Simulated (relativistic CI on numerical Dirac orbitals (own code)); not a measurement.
Radial Dirac CI calculation of Ac33+.

Command:

```sh
python run_levels.py task.json out
```

Input:

```
atom Ac  Z=89  charge=33  electrons=56
nucleus A=227  rms_radius_fm=5.6697
hamiltonian dirac-coulomb  breit=on  qed=on  c_scale=1
orbitals kli  potential=per-configuration
slater_scale 1
correlation none
mixing on
grid step=0.0125 r_max=4.4
scf mixing=0.4 start=green max_iterations=150 tolerance=2e-08 node_fill=0.05
configurations
  [Kr] 4d10 4f10
  [Ar] 3d10 4s 4p6 4d10 4f11
end
```

Output:

```
SCF 1: [Kr] 4d10 4f10
 iter      energy (Ha)   residual   last orbital (Ha)
    1    -24797.946311   8.42e+00   -102.13980
    2    -25110.274055   4.35e+00    -72.99958
    3    -25211.456523   4.57e-01    -48.85761
    4    -25213.209156   2.92e-01    -50.61932
    5    -25213.576121   2.58e-02    -49.10315
    6    -25213.577790   1.12e-03    -48.98448
    7    -25213.578011   3.02e-04    -48.97414
    8    -25213.578051   1.74e-05    -48.97580
    9    -25213.578055   9.51e-06    -48.97590
   10    -25213.578054   1.17e-07    -48.97585
   11    -25213.578054   5.30e-09    -48.97585
SCF 2: [Ar] 3d10 4s 4p6 4d10 4f11
 iter      energy (Ha)   residual   last orbital (Ha)
    1    -24755.510225   8.45e+00   -102.13980
    2    -25073.742080   4.34e+00    -72.90448
    3    -25175.526014   4.70e-01    -48.85950
    4    -25177.415512   3.04e-01    -50.68605
    5    -25177.818330   2.81e-02    -49.12660
    6    -25177.820212   1.42e-03    -48.99332
    7    -25177.820570   4.85e-04    -48.98560
    8    -25177.820645   2.17e-05    -48.98818
    9    -25177.820650   9.30e-06    -48.98829
   10    -25177.820649   3.62e-08    -48.98823
   11    -25177.820649   5.75e-09    -48.98823
orbital energies (Ha): 3d5/2 -156.8387  4p1/2 -78.0153  4p3/2 -70.5529  4d3/2 -61.9314  4d5/2 -60.4881  4s -83.3760  4f5/2 -49.3710  4f7/2 -48.9758
configuration averages (Ha): Dirac-Coulomb, Breit, QED
  4s2 4f10                    -25213.578054   32.928768   23.210443
  4s 4f11                     -25177.820649   32.834917   23.118202
levels: no., configuration, term, J, E (cm-1), weight
   1 4s2 4f10               5I   8                0.0  0.66
   2 4s2 4f10               3G   5            47199.6  0.46
   3 4s2 4f10               3D   2            56202.3  0.29
   4 4s2 4f10               3H   6            66658.0  0.44
   5 4s2 4f10               5I   7            67665.7  0.84
   6 4s2 4f10               3F   4            82593.1  0.42
   7 4s2 4f10               3F   4            89984.9  0.32
   8 4s2 4f10               5I   8            98488.0  0.28
   9 4s2 4f10               5I   5           107375.7  0.33
  10 4s2 4f10               5S   2           111253.5  0.34
  11 4s2 4f10               5G   6           114498.8  0.55
  12 4s2 4f10               3G   4           115238.4  0.33
  13 4s2 4f10               5F   3           122422.9  0.55
  14 4s2 4f10               3D   1           124716.9  0.50
lowest total energy -25158.501640 Ha
end: converged
```
